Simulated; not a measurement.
Values are calculated unless marked as measured or tabulated.
Task: All-electron atom: the hassium ion Hs2+ in [Rn] 5f14 6d6 (not the ground configuration). Level of theory: Dirac Kohn-Sham, BP86, spin-unpolarised, spherical densities, point nucleus; open shells are shared between the two j in proportion to 2j + 1 (a radial shooting solver on a logarithmic mesh with Libxc functionals).

Spin-orbit splittings of the eigenvalues, e(l+1/2) - e(l-1/2), with zeta = 2 splitting/(2l+1) and mean radii in bohr:

| shell | occ. | splitting (eV) | zeta (eV) | <r> j=l-1/2 | <r> j=l+1/2 |
|---|---|---|---|---|---|
| 2p | 6 | 8870 | 5913 | 0.03382 | 0.04655 |
| 3p | 6 | 2128 | 1418 | 0.1055 | 0.1282 |
| 3d | 10 | 378.1 | 151.3 | 0.1095 | 0.1158 |
| 4p | 6 | 597.0 | 398.0 | 0.2403 | 0.2822 |
| 4d | 10 | 99.56 | 39.83 | 0.2742 | 0.2856 |
| 4f | 14 | ? | ? | 0.2655 | 0.2709 |
| 5p | 6 | 165.5 | 110.3 | 0.4978 | 0.5824 |
| 5d | 10 | 23.75 | 9.500 | 0.6225 | 0.6491 |
| 5f | 14 | 4.486 | 1.282 | 0.7936 | 0.8144 |
| 6p | 6 | 30.61 | 20.40 | 1.112 | 1.361 |
| 6d | 6 | 2.172 | 0.8690 | 1.855 | 1.976 |
| 7p | 0 | 3.586 | 2.391 | 2.957 | 3.570 |

Estimate the 4f splitting.

Result: 28.82 eV (zeta = 8.235 eV).

The calculation behind this took 0.23 s (wall time) on one thread (processor not recorded).
